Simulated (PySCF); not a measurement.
A species of formula C8H9OP has this rotational fingerprint, computed with PBE0/pcSseg-1 in PySCF (dipole) on a GFN2-xTB geometry, gas phase:

| Property | Result |
| --- | --- |
| Rotational constants | A = 1387, B = 1281, C = 928.2 MHz |
| Dipole components | \|μa\| = 4.78 D, \|μb\| = 0.45 D, \|μc\| = 0.00 D |
| Inertial defect | -214.33 u·Å² |
| κ | 0.54 |

Problem. Which structure is it? (One computed conformer of each.)
A. `[CH3:1][c:2]1[cH:3][p:4][c:5]([CH3:6])[c:7]([CH:8]=[O:9])[cH:10]1` with C5–C7–C8–O9 180°
B. `[CH:1]#[C:2][c:3]1[p:4][c:5]([CH3:6])[o:7][c:8]1[CH2:9][CH3:10]` with O7–C8–C9–C10 99°
C. `[O:1]=[P@@H:2]1[CH2:3][CH2:4][c:5]2[cH:6][cH:7][cH:8][cH:9][c:10]21` with O1–P2–C3–C4 -154°, P2–C3–C4–C5 31°, C3–C4–C5–C6 158°, O1–P2–C10–C9 -37°
D. `[CH:1]#[C:2][CH2:3][P:4]1(=[O:5])[CH:6]=[CH:7][CH2:8][CH:9]=[CH:10]1` with C2–C3–P4–O5 180°, C3–P4–C6–C7 -95°, C6–C7–C8–C9 -25°, C7–C8–C9–C10 25°, C3–P4–C10–C9 94°
E. `[CH3:1][C:2](=[O:3])[c:4]1[cH:5][cH:6][p:7][cH:8][c:9]1[CH3:10]` with C1–C2–C4–C5 34°
F. `[CH3:1][C:2](=[O:3])[c:4]1[cH:5][p:6][cH:7][c:8]([CH3:9])[cH:10]1` with C1–C2–C4–C5 5°

Solution. D. It is C#CCP1(=O)C=CCC=C1, an asymmetric top, point group Cs. The candidates at the same level (rigid rotor, commonest isotopes):

```tsv
SMILES	A (MHz)	B (MHz)	C (MHz)	μa (D)	μb (D)	μc (D)	Δ (u·Å²)	point group	rotor
C#Cc1pc(C)oc1CC	1646	970.4	645.4	0.10	1.94	0.16	-44.75	C1	asymmetric top
Cc1cpc(C)c(C=O)c1	1385	1127	626.4	1.30	0.89	0.06	-6.28	–	asymmetric top
C#CCP1(=O)C=CCC=C1	1387	1281	928.2	4.78	0.45	0.00	-214.33	Cs	asymmetric top
CC(=O)c1cpcc(C)c1	1752	884.1	592.3	1.02	0.59	0.13	-6.86	–	asymmetric top
O=[P@@H]1CCc2ccccc21	2241	997.9	716.3	2.95	3.15	1.30	-26.52	C1	asymmetric top
CC(=O)c1ccpcc1C	2108	865.2	636.3	0.12	1.49	1.06	-29.66	C1	asymmetric top
```

`C#Cc1pc(C)oc1CC` has C 30 % too low; `O=[P@@H]1CCc2ccccc21` has A 62 % too high; `Cc1cpc(C)c(C=O)c1` has C 33 % too low; `CC(=O)c1ccpcc1C` has A 52 % too high; `CC(=O)c1cpcc(C)c1` has C 36 % too low. In the right answer the mirror of this Cs structure is the ab plane, so μc vanishes by symmetry. No structure here is proved a minimum.

Timing: 6 timed runs behind this (PBE0/pcSseg-1 NMR shielding; inputs of 19 atoms) took 32 to 60 s of wall time each (median 40 s), on one thread of various Arm Neoverse and Intel Xeon processors (where recorded). Some hosts were shared, so the times are rough.
